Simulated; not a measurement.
**Nudged elastic band run: C2H9BN2**

Input:

```yaml
crystal:
  periodic: [false, false, false]
  atoms:
    - { symbol: C, position_ang: [-1.529948, -0.433874, -1.398326] }
    - { symbol: "N", position_ang: [-1.125764, -0.923256, -0.104812] }
    - { symbol: B, position_ang: [-0.079569, -0.489762, 0.709037] }
    - { symbol: C, position_ang: [0.883982, 0.714805, 0.357884] }
    - { symbol: "N", position_ang: [2.202084, 0.542153, 0.947813] }
    - { symbol: H, position_ang: [-0.801904, 0.299266, -1.76925] }
    - { symbol: H, position_ang: [-1.590821, -1.247501, -2.1407] }
    - { symbol: H, position_ang: [-2.51594, 0.061978, -1.366418] }
    - { symbol: H, position_ang: [-1.706582, -1.676806, 0.244127] }
    - { symbol: H, position_ang: [0.04591, -1.061263, 1.775688] }
    - { symbol: H, position_ang: [0.99478, 0.823044, -0.73665] }
    - { symbol: H, position_ang: [0.348338, 1.642027, 0.680765] }
    - { symbol: H, position_ang: [2.114593, 0.320792, 1.937696] }
    - { symbol: H, position_ang: [2.748041, 1.399096, 0.891947] }
basis:
  gaussian: { orbitals: def2-SVP }
hamiltonian:
  xc: pbe0
  dispersion: d4
neb:
  order_check: false
  images: 7
  f_tol: 0.05
  max_iterations: 60
  final_atoms:
    - { symbol: C, position_ang: [-1.74775812, -0.26225644, -1.19501434] }
    - { symbol: "N", position_ang: [-1.15970776, -0.98265074, -0.09250776] }
    - { symbol: B, position_ang: [-0.98907895, -0.53662993, 1.21128519] }
    - { symbol: C, position_ang: [2.24361404, 0.71661135, 0.53094033] }
    - { symbol: "N", position_ang: [3.21585072, 1.47150484, 0.23832472] }
    - { symbol: H, position_ang: [-2.03941378, 0.74207636, -0.85922049] }
    - { symbol: H, position_ang: [-1.04232439, -0.1498647, -2.03628562] }
    - { symbol: H, position_ang: [-2.6491848, -0.76756336, -1.58133235] }
    - { symbol: H, position_ang: [-0.86704576, -1.9258165, -0.32539594] }
    - { symbol: H, position_ang: [-0.4812931, -1.28068258, 2.01898469] }
    - { symbol: H, position_ang: [2.05911636, 0.45582492, 1.58785566] }
    - { symbol: H, position_ang: [1.5305689, 0.2790256, -0.19385692] }
    - { symbol: H, position_ang: [-1.34071117, 0.58525162, 1.50154784] }
    - { symbol: H, position_ang: [3.2545678, 1.62586856, -0.77652402] }
  initial_path:
    images:
      - { positions_ang: [[-1.529948, -0.433874, -1.398326], [-1.125764, -0.923256, -0.104812], [-0.079569, -0.489762, 0.709037], [0.883982, 0.714805, 0.357884], [2.202084, 0.542153, 0.947813], [-0.801904, 0.299266, -1.76925], [-1.590821, -1.247501, -2.1407], [-2.51594, 0.061978, -1.366418], [-1.706582, -1.676806, 0.244127], [0.04591, -1.061263, 1.775688], [0.99478, 0.823044, -0.73665], [0.348338, 1.642027, 0.680765], [2.114593, 0.320792, 1.937696], [2.748041, 1.399096, 0.891947]] }
      - { positions_ang: [[-1.56388193, -0.39899599, -1.33418195], [-0.99172962, -0.95238008, -0.2411537], [-0.07743048, -0.45970301, 0.67940604], [1.04861996, 0.56796325, 0.43788028], [2.03117752, 0.79435749, 0.93140307], [-0.94084033, 0.41823285, -1.69763951], [-1.70859419, -1.12429863, -2.12797626], [-2.50979761, 0.00194928, -1.13807796], [-1.51870534, -1.74208131, 0.09897502], [-0.15226795, -0.84492434, 1.72438007], [1.23751162, 0.52037534, -0.17381408], [0.7612516, 1.20303166, 0.44268867], [1.68835936, 0.47440354, 1.49811219], [2.68352738, 1.51276894, 0.92879912]] }
      - { positions_ang: [[-1.59781586, -0.36411797, -1.2700379], [-0.85769525, -0.98150417, -0.3774954], [-0.07529195, -0.42964402, 0.64977508], [1.21325792, 0.42112151, 0.51787655], [1.86027103, 1.04656198, 0.91499314], [-1.07977666, 0.5371997, -1.62602902], [-1.82636737, -1.00109625, -2.11525251], [-2.50365521, -0.05807944, -0.90973792], [-1.33082868, -1.80735661, -0.04617697], [-0.35044589, -0.62858568, 1.67307213], [1.48024324, 0.21770667, 0.38902185], [1.17416519, 0.76403633, 0.20461234], [1.26212571, 0.62801509, 1.05852838], [2.61901377, 1.62644187, 0.96565124]] }
      - { positions_ang: [[-1.6317498, -0.32923996, -1.20589385], [-0.72366087, -1.01062825, -0.5138371], [-0.07315343, -0.39958503, 0.62014412], [1.37789587, 0.27427976, 0.59787283], [1.68936455, 1.29876647, 0.89858322], [-1.21871298, 0.65616655, -1.55441853], [-1.94414056, -0.87789388, -2.10252877], [-2.49751282, -0.11810816, -0.68139788], [-1.14295201, -1.87263192, -0.19132895], [-0.54862384, -0.41224702, 1.6217642], [1.72297487, -0.08496199, 0.95185777], [1.58707879, 0.32504099, -0.03346398], [0.83589207, 0.78162663, 0.61894456], [2.55450015, 1.74011481, 1.00250336]] }
      - { positions_ang: [[-1.66568373, -0.29436195, -1.14174979], [-0.58962649, -1.03975233, -0.6501788], [-0.0710149, -0.36952604, 0.59051316], [1.54253383, 0.12743801, 0.67786911], [1.51845807, 1.55097096, 0.88217329], [-1.35764931, 0.77513339, -1.48280804], [-2.06191374, -0.75469151, -2.08980503], [-2.49137042, -0.17813688, -0.45305784], [-0.95507535, -1.93790722, -0.33648094], [-0.74680178, -0.19590836, 1.57045626], [1.96570649, -0.38763065, 1.51469369], [1.99999239, -0.11395435, -0.27154031], [0.40965842, 0.93523817, 0.17936075], [2.48998654, 1.85378775, 1.03935547]] }
      - { positions_ang: [[-1.68620233, -0.28633557, -1.15506593], [-0.73214681, -1.02547693, -0.51076104], [-0.30053091, -0.41130201, 0.74570616], [1.71780389, 0.27473135, 0.64113692], [1.94280623, 1.53110443, 0.72121115], [-1.52809043, 0.76686913, -1.32691115], [-1.8070164, -0.60348481, -2.07642517], [-2.53082402, -0.3254935, -0.73512646], [-0.93306795, -1.93488454, -0.33370969], [-0.68042461, -0.46710191, 1.68258837], [1.98905896, -0.17676676, 1.53298419], [1.88263652, -0.01570936, -0.25211946], [-0.02793398, 0.84774153, 0.50990752], [2.68113185, 1.79680795, 0.5853856]] }
      - { positions_ang: [[-1.70672093, -0.27830919, -1.16838207], [-0.87466713, -1.01120154, -0.37134328], [-0.53004692, -0.45307798, 0.90089917], [1.89307394, 0.42202468, 0.60440472], [2.36715439, 1.5112379, 0.56024901], [-1.69853155, 0.75860488, -1.17101426], [-1.55211907, -0.45227811, -2.06304532], [-2.57027761, -0.47285012, -1.01719509], [-0.91106056, -1.93186186, -0.33093844], [-0.61404744, -0.73829547, 1.79472048], [2.01241143, 0.03409714, 1.55127468], [1.76528064, 0.08253563, -0.23269861], [-0.46552637, 0.76024489, 0.8404543], [2.87227717, 1.73982815, 0.13141573]] }
      - { positions_ang: [[-1.72723952, -0.27028282, -1.18169821], [-1.01718744, -0.99692614, -0.23192552], [-0.75956294, -0.49485396, 1.05609218], [2.06834399, 0.56931802, 0.56767253], [2.79150256, 1.49137137, 0.39928686], [-1.86897266, 0.75034062, -1.01511738], [-1.29722173, -0.30107141, -2.04966547], [-2.60973121, -0.62020674, -1.29926372], [-0.88905316, -1.92883918, -0.32816719], [-0.54767027, -1.00948903, 1.90685258], [2.03576389, 0.24496103, 1.56956517], [1.64792477, 0.18078061, -0.21327777], [-0.90311877, 0.67274826, 1.17100107], [3.06342248, 1.68284836, -0.32255414]] }
      - { positions_ang: [[-1.74775812, -0.26225644, -1.19501434], [-1.15970776, -0.98265074, -0.09250776], [-0.98907895, -0.53662993, 1.21128519], [2.24361404, 0.71661135, 0.53094033], [3.21585072, 1.47150484, 0.23832472], [-2.03941378, 0.74207636, -0.85922049], [-1.04232439, -0.1498647, -2.03628562], [-2.6491848, -0.76756336, -1.58133235], [-0.86704576, -1.9258165, -0.32539594], [-0.4812931, -1.28068258, 2.01898469], [2.05911636, 0.45582492, 1.58785566], [1.5305689, 0.2790256, -0.19385692], [-1.34071117, 0.58525162, 1.50154784], [3.2545678, 1.62586856, -0.77652402]] }
```

Launched with:

```bash
$ dft run input.yaml --threads 2 --pin off --max-ram 3072MiB --backend cpu --events-out ev --progress --plain --runs-dir out
```

Output, in part (warnings, iteration lines):

```
NEB end point (image 0): max|allowed force component| = 9.936e-3 eV/Å (the criterion of neb.relax_end_points is 1.000e-2)
WARN: NEB end point (image 8): max|allowed force component| = 5.214e-2 eV/Å (the criterion of neb.relax_end_points is 1.000e-2). That is over neb.f_tol: it is no minimum, so the barrier can be far off. Relax it first
NEB iter   1: max|band force component| = 3.135e2 eV/Å  barrier→ = 135.0673 eV  barrier← = 133.7249 eV  Δτ_max = 0.2000 Å  (260 SCF iters)
NEB iter   2: max|band force component| = 1.383e2 eV/Å  barrier→ = 73.4525 eV  barrier← = 72.1101 eV  Δτ_max = 0.2000 Å  (248 SCF iters)
NEB iter   3: max|band force component| = 5.384e1 eV/Å  barrier→ = 33.1389 eV  barrier← = 31.7966 eV  Δτ_max = 0.2000 Å  (226 SCF iters)
NEB iter   4: max|band force component| = 2.976e1 eV/Å  barrier→ = 20.3253 eV  barrier← = 18.9829 eV  Δτ_max = 0.2000 Å  (235 SCF iters)
NEB iter   5: max|band force component| = 1.438e1 eV/Å  barrier→ = 11.4259 eV  barrier← = 10.0835 eV  Δτ_max = 0.2000 Å  (217 SCF iters)
NEB iter   6: max|band force component| = 1.289e1 eV/Å  barrier→ = 7.1620 eV  barrier← = 5.8197 eV  Δτ_max = 0.1022 Å  (215 SCF iters)
NEB iter   7: max|band force component| = 5.146e0 eV/Å  barrier→ = 5.2737 eV  barrier← = 3.9314 eV  Δτ_max = 0.2000 Å  (208 SCF iters)
NEB iter   8: max|band force component| = 6.703e0 eV/Å  barrier→ = 3.5832 eV  barrier← = 2.2409 eV  Δτ_max = 0.1002 Å  (218 SCF iters)
NEB iter   9: max|band force component| = 3.241e0 eV/Å  barrier→ = 2.8486 eV  barrier← = 1.5063 eV  Δτ_max = 0.2000 Å  (205 SCF iters)
NEB iter  10: max|band force component| = 5.230e0 eV/Å  barrier→ = 2.0725 eV  barrier← = 0.7302 eV  Δτ_max = 0.1020 Å  (208 SCF iters)
NEB iter  11: max|band force component| = 2.497e0 eV/Å  barrier→ = 1.8653 eV  barrier← = 0.5230 eV  Δτ_max = 0.1995 Å  (210 SCF iters)
NEB iter  12: max|band force component| = 1.999e0 eV/Å  barrier→ = 1.7001 eV  barrier← = 0.3578 eV  Δτ_max = 0.2000 Å  (204 SCF iters)
NEB iter  13: max|band force component| = 1.107e0 eV/Å  barrier→ = 2.2367 eV  barrier← = 0.8943 eV  Δτ_max = 0.2000 Å  (205 SCF iters)
NEB iter  14: max|band force component| = 8.588e-1 eV/Å  barrier→ = 2.5556 eV  barrier← = 1.2133 eV  Δτ_max = 0.1993 Å  (207 SCF iters)
NEB iter  15: max|band force component| = 7.623e-1 eV/Å  barrier→ = 2.7497 eV  barrier← = 1.4074 eV  Δτ_max = 0.1992 Å  (201 SCF iters)
NEB iter  16: max|band force component| = 8.020e-1 eV/Å  barrier→ = 3.3720 eV  barrier← = 2.0297 eV  Δτ_max = 0.1005 Å  (208 SCF iters)
NEB iter  17: max|band force component| = 8.163e-1 eV/Å  barrier→ = 3.3398 eV  barrier← = 1.9974 eV  Δτ_max = 0.0506 Å  (202 SCF iters)
NEB iter  18: max|band force component| = 7.801e-1 eV/Å  barrier→ = 3.4403 eV  barrier← = 2.0980 eV  Δτ_max = 0.0501 Å  (197 SCF iters)
NEB iter  19: max|band force component| = 9.420e-1 eV/Å  barrier→ = 3.6125 eV  barrier← = 2.2702 eV  Δτ_max = 0.1009 Å  (203 SCF iters)
NEB iter  20: max|band force component| = 1.115e0 eV/Å  barrier→ = 3.8664 eV  barrier← = 2.5241 eV  Δτ_max = 0.2000 Å  (201 SCF iters)
NEB iter  21: max|band force component| = 1.537e0 eV/Å  barrier→ = 4.7969 eV  barrier← = 3.4546 eV  Δτ_max = 0.1995 Å  (206 SCF iters)
NEB iter  22: max|band force component| = 1.727e0 eV/Å  barrier→ = 5.5110 eV  barrier← = 4.1687 eV  Δτ_max = 0.1017 Å  (212 SCF iters)
NEB iter  23: max|band force component| = 2.396e0 eV/Å  barrier→ = 5.1311 eV  barrier← = 3.7888 eV  Δτ_max = 0.0503 Å  (218 SCF iters)
NEB iter  24: max|band force component| = 2.436e0 eV/Å  barrier→ = 4.7547 eV  barrier← = 3.4123 eV  Δτ_max = 0.1000 Å  (195 SCF iters)
NEB iter  25: max|band force component| = 2.560e0 eV/Å  barrier→ = 4.1360 eV  barrier← = 2.7937 eV  Δτ_max = 0.1967 Å  (200 SCF iters)
NEB iter  26: max|band force component| = 2.367e0 eV/Å  barrier→ = 3.1804 eV  barrier← = 1.8380 eV  Δτ_max = 0.1997 Å  (208 SCF iters)
NEB iter  27: max|band force component| = 2.568e0 eV/Å  barrier→ = 2.4189 eV  barrier← = 1.0766 eV  Δτ_max = 0.1001 Å  (205 SCF iters)
NEB iter  28: max|band force component| = 1.981e0 eV/Å  barrier→ = 2.1250 eV  barrier← = 0.7827 eV  Δτ_max = 0.2000 Å  (205 SCF iters)
NEB iter  29: max|band force component| = 2.644e0 eV/Å  barrier→ = 1.8396 eV  barrier← = 0.4972 eV  Δτ_max = 0.1013 Å  (201 SCF iters)
NEB iter  30: max|band force component| = 1.208e0 eV/Å  barrier→ = 1.6154 eV  barrier← = 0.2730 eV  Δτ_max = 0.2000 Å  (211 SCF iters)
NEB iter  31: max|band force component| = 1.915e0 eV/Å  barrier→ = 2.0034 eV  barrier← = 0.6611 eV  Δτ_max = 0.1005 Å  (208 SCF iters)
NEB iter  32: max|band force component| = 1.288e0 eV/Å  barrier→ = 2.2512 eV  barrier← = 0.9088 eV  Δτ_max = 0.2000 Å  (208 SCF iters)
NEB iter  33: max|band force component| = 1.178e0 eV/Å  barrier→ = 3.3662 eV  barrier← = 2.0239 eV  Δτ_max = 0.2000 Å  (210 SCF iters)
NEB iter  34: max|band force component| = 1.090e0 eV/Å  barrier→ = 4.8445 eV  barrier← = 3.5022 eV  Δτ_max = 0.1998 Å  (216 SCF iters)
NEB iter  35: max|band force component| = 1.744e0 eV/Å  barrier→ = 5.5055 eV  barrier← = 4.1632 eV  Δτ_max = 0.1016 Å  (210 SCF iters)
NEB iter  36: max|band force component| = 1.934e0 eV/Å  barrier→ = 5.1514 eV  barrier← = 3.8091 eV  Δτ_max = 0.0503 Å  (211 SCF iters)
NEB iter  37: max|band force component| = 2.100e0 eV/Å  barrier→ = 4.8218 eV  barrier← = 3.4795 eV  Δτ_max = 0.1009 Å  (208 SCF iters)
NEB iter  38: max|band force component| = 2.189e0 eV/Å  barrier→ = 4.0922 eV  barrier← = 2.7499 eV  Δτ_max = 0.0501 Å  (210 SCF iters)
NEB iter  39: max|band force component| = 2.104e0 eV/Å  barrier→ = 3.6871 eV  barrier← = 2.3448 eV  Δτ_max = 0.0502 Å  (206 SCF iters)
NEB iter  40: max|band force component| = 1.990e0 eV/Å  barrier→ = 3.3552 eV  barrier← = 2.0129 eV  Δτ_max = 0.1017 Å  (211 SCF iters)
NEB iter  41: max|band force component| = 1.473e0 eV/Å  barrier→ = 2.6422 eV  barrier← = 1.2999 eV  Δτ_max = 0.2000 Å  (210 SCF iters)
NEB iter  42: max|band force component| = 1.257e0 eV/Å  barrier→ = 1.8090 eV  barrier← = 0.4667 eV  Δτ_max = 0.2000 Å  (197 SCF iters)
NEB iter  43: max|band force component| = 2.300e0 eV/Å  barrier→ = 1.6561 eV  barrier← = 0.3138 eV  Δτ_max = 0.0996 Å  (208 SCF iters)
NEB iter  44: max|band force component| = 1.227e0 eV/Å  barrier→ = 1.6350 eV  barrier← = 0.2927 eV  Δτ_max = 0.1002 Å  (204 SCF iters)
NEB iter  45: max|band force component| = 7.767e-1 eV/Å  barrier→ = 1.6167 eV  barrier← = 0.2743 eV  Δτ_max = 0.0999 Å  (204 SCF iters)
NEB iter  46: max|band force component| = 7.270e-1 eV/Å  barrier→ = 1.5861 eV  barrier← = 0.2438 eV  Δτ_max = 0.0999 Å  (200 SCF iters)
NEB iter  47: max|band force component| = 8.881e-1 eV/Å  barrier→ = 1.5451 eV  barrier← = 0.2028 eV  Δτ_max = 0.0500 Å  (202 SCF iters)
NEB iter  48: max|band force component| = 5.598e-1 eV/Å  barrier→ = 1.5259 eV  barrier← = 0.1836 eV  Δτ_max = 0.0997 Å  (204 SCF iters)
NEB iter  49: max|band force component| = 2.684e-1 eV/Å  barrier→ = 1.4955 eV  barrier← = 0.1532 eV  CI = image 5  Δτ_max = 0.1992 Å  (203 SCF iters)
NEB iter  50: max|band force component| = 3.056e-1 eV/Å  barrier→ = 1.4408 eV  barrier← = 0.0985 eV  CI = image 5  Δτ_max = 0.0998 Å  (200 SCF iters)
NEB iter  51: max|band force component| = 1.647e0 eV/Å  barrier→ = 1.4638 eV  barrier← = 0.1215 eV  CI = image 2  Δτ_max = 0.1003 Å  (206 SCF iters)
NEB iter  52: max|band force component| = 2.660e-1 eV/Å  barrier→ = 1.4323 eV  barrier← = 0.0900 eV  CI = image 5  Δτ_max = 0.1998 Å  (207 SCF iters)
NEB iter  53: max|band force component| = 4.365e-1 eV/Å  barrier→ = 1.4231 eV  barrier← = 0.0808 eV  CI = image 5  Δτ_max = 0.1005 Å  (200 SCF iters)
NEB iter  54: max|band force component| = 8.830e-1 eV/Å  barrier→ = 1.4190 eV  barrier← = 0.0767 eV  CI = image 5  Δτ_max = 0.0504 Å  (208 SCF iters)
NEB iter  55: max|band force component| = 3.784e-1 eV/Å  barrier→ = 1.4168 eV  barrier← = 0.0745 eV  CI = image 5  Δτ_max = 0.1001 Å  (202 SCF iters)
NEB iter  56: max|band force component| = 1.720e-1 eV/Å  barrier→ = 1.4129 eV  barrier← = 0.0705 eV  CI = image 5  Δτ_max = 0.2000 Å  (210 SCF iters)
NEB iter  57: max|band force component| = 6.556e-1 eV/Å  barrier→ = 1.4048 eV  barrier← = 0.0625 eV  CI = image 5  Δτ_max = 0.1001 Å  (197 SCF iters)
NEB iter  58: max|band force component| = 3.060e-1 eV/Å  barrier→ = 1.4021 eV  barrier← = 0.0597 eV  CI = image 5  Δτ_max = 0.1616 Å  (211 SCF iters)
NEB iter  59: max|band force component| = 2.299e-1 eV/Å  barrier→ = 1.3950 eV  barrier← = 0.0527 eV  CI = image 5  Δτ_max = 0.1749 Å  (212 SCF iters)
NEB iter  60: max|band force component| = 2.453e-1 eV/Å  barrier→ = 1.3857 eV  barrier← = 0.0434 eV  CI = image 5  Δτ_max = 0.0875 Å  (205 SCF iters)
Error: NEB band did not converge after 60 iterations: max|band force component| = 2.45e-1 eV/Å (threshold 5.0e-2); raise `neb.max_iterations` in a new run, which can start from the last band evaluated (`neb.initial_path`, with `crystal.atoms` and `neb.final_atoms` set to its first and last images), …
```

The run ended unconverged. The band didn't meet its force threshold, so its energies are provisional: the largest band force was still 0.25 eV/Å, and over the last iterations the top moved between 1.39 and 1.40 eV. Neighbouring images lie up to 3.1 Å apart, so the band is torn or far too coarse. The end points aren't both relaxed to the band's threshold either. Inner images lie below an end point, which means an intermediate or an end that isn't the lowest structure nearby. The orbitals stay closed-shell, which can raise the energy where a bond breaks towards radicals; this wasn't checked here.

Final band (atoms are numbered from 1 in the order of the input):

```json
{"image": "0", "path coordinate (Å)": "0.00", "energy (eV)": "0.00", "B3–C4 (Å)": "1.58", "N5–H13 (Å)": "1.02", "B3–H13 (Å)": "2.64"}
{"image": "1", "path coordinate (Å)": "3.05", "energy (eV)": "0.04", "B3–C4 (Å)": "1.58", "N5–H13 (Å)": "1.02", "B3–H13 (Å)": "2.72"}
{"image": "2", "path coordinate (Å)": "6.10", "energy (eV)": "0.53", "B3–C4 (Å)": "1.61", "N5–H13 (Å)": "1.03", "B3–H13 (Å)": "2.23"}
{"image": "3", "path coordinate (Å)": "9.15", "energy (eV)": "1.30", "B3–C4 (Å)": "3.49", "N5–H13 (Å)": "3.29", "B3–H13 (Å)": "1.21"}
{"image": "4", "path coordinate (Å)": "12.20", "energy (eV)": "1.29", "B3–C4 (Å)": "3.85", "N5–H13 (Å)": "4.57", "B3–H13 (Å)": "1.21"}
{"image": "5", "path coordinate (Å)": "15.25", "energy (eV)": "1.39", "B3–C4 (Å)": "4.03", "N5–H13 (Å)": "4.66", "B3–H13 (Å)": "1.21"}
{"image": "6", "path coordinate (Å)": "17.97", "energy (eV)": "1.26", "B3–C4 (Å)": "3.60", "N5–H13 (Å)": "3.45", "B3–H13 (Å)": "1.21"}
{"image": "7", "path coordinate (Å)": "20.70", "energy (eV)": "1.32", "B3–C4 (Å)": "3.67", "N5–H13 (Å)": "4.11", "B3–H13 (Å)": "1.21"}
{"image": "8", "path coordinate (Å)": "23.42", "energy (eV)": "1.34", "B3–C4 (Å)": "3.53", "N5–H13 (Å)": "4.81", "B3–H13 (Å)": "1.21"}
```

The run took 11 min on 2 threads of Intel(R) Xeon(R) 6975P-C (Granite Rapids) (shared host), peak memory 0.29 GiB.
